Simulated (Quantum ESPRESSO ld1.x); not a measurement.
Values are calculated unless marked as measured or tabulated.
Am XI, 85 electrons, occupied as [Hg] 5f3 6p2. Level of theory: Dirac Kohn-Sham, LDA (Slater exchange, Perdew-Zunger correlation), spin-unpolarised, spherical densities, point nucleus; open shells fill j = l - 1/2 first (ld1.x of Quantum ESPRESSO 7.5).

Radial electron density D(r) = 4 pi r^2 rho(r):

r (bohr)   D(r) (e/bohr)
0.0006101          14.70
0.0008137          21.41
0.001085           30.77
0.001448           43.46
0.001931           59.99
0.002575           80.28
0.003435           103.2
0.004581           125.7
0.00611            143.2
0.008149           150.2
0.01087            145.0
0.0145             134.0
0.01933            132.6
0.02579            152.4
0.03439            179.8
0.04587            181.2
0.0607             156.8
0.08095            155.7
0.108              180.5
0.144              155.0
0.1921             114.3
0.2562             129.9
0.3417             111.1
0.4557             58.27
0.6078             43.01
0.8107             32.55
1.081              16.99
1.442              6.784
1.923              1.441
2.565             0.1011
3.422           0.001581

D(r) has 4 maxima, at r = 0.00828, 0.0400, 0.112, 0.275 bohr, and minima at 0.0173, 0.0707, 0.198 bohr, inside which lie 2.09, 10.85, 30.17 electrons.

Run time: the calculation behind this took 0.8 s on one thread (processor not recorded).
